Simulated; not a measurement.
Results of a calculation; reference values are marked as such.
The radon ion Rn40+, 46 electrons, occupied as [Kr] 4d10.

Code: a radial shooting solver on a logarithmic mesh with Libxc functionals. Model: Dirac Kohn-Sham, exchange-only PBE, spin-unpolarised, spherical densities, finite nucleus; Fermi nuclear charge, rms radius 5.6915 fm.

Energy parts (eV):
| part | energy |
|---|---|
| total | -616499.32 |
| kinetic | 735092.46 |
| electron-nucleus | -1490199.45 |
| Hartree | 148169.53 |
| exchange | -9561.86 |

Orbitals (lengths in bohr, moments of r in powers of bohr; r(90%) holds 90 % of the orbital's charge):
| orbital | occ. | eigenvalue (eV) | r(90%) | <r^2> | <r^4> |
|---|---|---|---|---|---|
| 1s1/2 | 2 | -100058.5 | 0.0277 | 0.0003154 | 2.787e-07 |
| 2s1/2 | 2 | -19601.99 | 0.0985 | 0.004700 | 0.00003911 |
| 2p1/2 | 2 | -18932.21 | 0.0858 | 0.003279 | 0.00002277 |
| 2p3/2 | 4 | -16183.05 | 0.0982 | 0.004454 | 0.00003895 |
| 3s1/2 | 2 | -6082.903 | 0.238 | 0.03003 | 0.001360 |
| 3p1/2 | 2 | -5780.833 | 0.230 | 0.02713 | 0.001164 |
| 3p3/2 | 4 | -5150.393 | 0.252 | 0.03310 | 0.001702 |
| 3d3/2 | 4 | -4661.138 | 0.227 | 0.02504 | 0.001092 |
| 3d5/2 | 6 | -4529.156 | 0.233 | 0.02664 | 0.001219 |
| 4s1/2 | 2 | -2575.129 | 0.476 | 0.1265 | 0.02244 |
| 4p1/2 | 2 | -2441.502 | 0.477 | 0.1249 | 0.02227 |
| 4p3/2 | 4 | -2251.775 | 0.513 | 0.1455 | 0.02997 |
| 4d3/2 | 4 | -2038.460 | 0.509 | 0.1389 | 0.02848 |
| 4d5/2 | 6 | -1999.772 | 0.519 | 0.1447 | 0.03080 |

The highest occupied level is 4d5/2 at -1999.8 eV. For comparison, the ionisation energy in NIST's Atomic Spectra Database is 2033 eV (theoretical). In exact Kohn-Sham theory the highest level is minus the ionisation energy, but local and semilocal functionals leave it too shallow, through self-interaction and a potential that decays too fast; potentials with the right tail come closer. Summed over all electrons, <r^2> = 3.050 bohr^2, which gives a Langevin (diamagnetic) susceptibility term of -2.42 x 10^-6 cm^3/mol. The density falls to 0.001 e/bohr^3 at r = 1.00 bohr. The electron density at the nucleus is 3.758e+06 e/bohr^3.

The run behind this needed 0.09 s of wall time on one thread (processor not recorded).
